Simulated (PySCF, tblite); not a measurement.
Parent: `[cH:1]1[n:2][nH:3][cH:4][p:5]1`, C2H3N2P.

The geometries are computed with GFN2-xTB (gas phase). One conformer each, not checked by frequencies here.

```json
{"coordinate of the parent": "C1–N2", "value": "1.305 Å"}
{"coordinate of the parent": "N2–N3", "value": "1.318 Å"}
{"coordinate of the parent": "N3–C4", "value": "1.346 Å"}
{"coordinate of the parent": "C4–P5", "value": "1.722 Å"}
{"coordinate of the parent": "C1–P5", "value": "1.762 Å"}
{"coordinate of the parent": "N2–C1–P5", "value": "115.9°"}
{"coordinate of the parent": "C1–N2–N3", "value": "110.0°"}
{"coordinate of the parent": "N2–N3–C4", "value": "116.7°"}
{"coordinate of the parent": "N3–C4–P5", "value": "111.7°"}
{"coordinate of the parent": "C1–P5–C4", "value": "85.7°"}
```

How does the shared frame change in `[CH3:1][C:2]([CH3:3])([CH3:4])[CH2:5][n:6]1[cH:7][p:8][cH:9][n:10]1` with C2–C5–N6–C7 93°, C7H13N2P? Atoms pair as C1 = C9, N2 = N10, N3 = N6, C4 = C7, P5 = P8 (parent first).

```tsv
parent	relative	value in the relative	change
C1–N2	C9–N10	1.307 Å	+0.002
N2–N3	N10–N6	1.318 Å	0.000
N3–C4	N6–C7	1.344 Å	-0.002
C4–P5	C7–P8	1.722 Å	0.000
C1–P5	C9–P8	1.758 Å	-0.004
N2–C1–P5	N10–C9–P8	115.7°	-0.2
C1–N2–N3	C9–N10–N6	110.6°	+0.6
N2–N3–C4	N10–N6–C7	115.7°	-1.0
N3–C4–P5	N6–C7–P8	112.5°	+0.8
C1–P5–C4	C9–P8–C7	85.5°	-0.2
```

Of the parent's bonds, C1–P5 changes most (-0.004 Å). Bonds of the relative outside the shared frame: C1–C2 1.529, C2–C3 1.528, C2–C4 1.530, C2–C5 1.547, C5–N6 1.439 Å. Point group Cs → C1.

How does the shared frame change in `[cH:1]1[n:2][n:3]([CH:4]2[CH2:5][CH2:6]2)[cH:7][p:8]1` with N2–N3–C4–C5 119°, C5H7N2P? Atoms pair as C1 = C1, N2 = N2, N3 = N3, C4 = C7, P5 = P8 (parent first).

| parent | relative | value in the relative | change |
| --- | --- | --- | --- |
| C1–N2 | C1–N2 | 1.305 Å | 0.000 |
| N2–N3 | N2–N3 | 1.319 Å | +0.001 |
| N3–C4 | N3–C7 | 1.347 Å | +0.001 |
| C4–P5 | C7–P8 | 1.721 Å | -0.001 |
| C1–P5 | C1–P8 | 1.760 Å | -0.002 |
| N2–C1–P5 | N2–C1–P8 | 115.8° | -0.1 |
| C1–N2–N3 | C1–N2–N3 | 110.4° | +0.4 |
| N2–N3–C4 | N2–N3–C7 | 115.9° | -0.8 |
| N3–C4–P5 | N3–C7–P8 | 112.3° | +0.6 |
| C1–P5–C4 | C1–P8–C7 | 85.5° | -0.2 |

No shared bond changes by more than 0.004 Å. Bonds of the relative outside the shared frame: N3–C4 1.425, C4–C5 1.500, C5–C6 1.497, C4–C6 1.498 Å. Point group Cs → C1.

How does the shared frame change in `[CH3:1][CH2:2][CH2:3][n:4]1[cH:5][p:6][cH:7][n:8]1` with C1–C2–C3–N4 -67°, C2–C3–N4–C5 97°, C5H9N2P? Atoms pair as C1 = C7, N2 = N8, N3 = N4, C4 = C5, P5 = P6 (parent first).

```
  parent  relative  value in the relative  change
   C1–N2     C7–N8                1.306 Å  +0.001
   N2–N3     N8–N4                1.318 Å   0.000
   N3–C4     N4–C5                1.343 Å  -0.003
   C4–P5     C5–P6                1.723 Å  +0.001
   C1–P5     C7–P6                1.758 Å  -0.004
N2–C1–P5  N8–C7–P6                 115.7°    -0.2
C1–N2–N3  C7–N8–N4                 110.5°    +0.5
N2–N3–C4  N8–N4–C5                 115.9°    -0.8
N3–C4–P5  N4–C5–P6                 112.4°    +0.7
C1–P5–C4  C7–P6–C5                  85.5°    -0.2
```

Of the parent's bonds, N3–C4 and C1–P5 change most and about equally (-0.004 to -0.003 Å). Bonds of the relative outside the shared frame: C1–C2 1.523, C2–C3 1.533, C3–N4 1.441 Å. Point group Cs → C1.

How does the shared frame change in `[CH2:1]=[CH:2][c:3]1[nH:4][n:5][cH:6][p:7]1` with C1–C2–C3–N4 180°, C4H5N2P? Atoms pair as C1 = C6, N2 = N5, N3 = N4, C4 = C3, P5 = P7 (parent first).

```tsv
parent	relative	value in the relative	change
C1–N2	C6–N5	1.306 Å	+0.001
N2–N3	N5–N4	1.318 Å	0.000
N3–C4	N4–C3	1.355 Å	+0.009
C4–P5	C3–P7	1.745 Å	+0.023
C1–P5	C6–P7	1.759 Å	-0.003
N2–C1–P5	N5–C6–P7	116.1°	+0.2
C1–N2–N3	C6–N5–N4	110.0°	0.0
N2–N3–C4	N5–N4–C3	117.5°	+0.8
N3–C4–P5	N4–C3–P7	110.3°	-1.4
C1–P5–C4	C6–P7–C3	86.1°	+0.4
```

Of the parent's bonds, C4–P5 changes most (+0.023 Å). Bonds of the relative outside the shared frame: C1=C2 1.330, C2–C3 1.439 Å. Point group Cs → Cs.
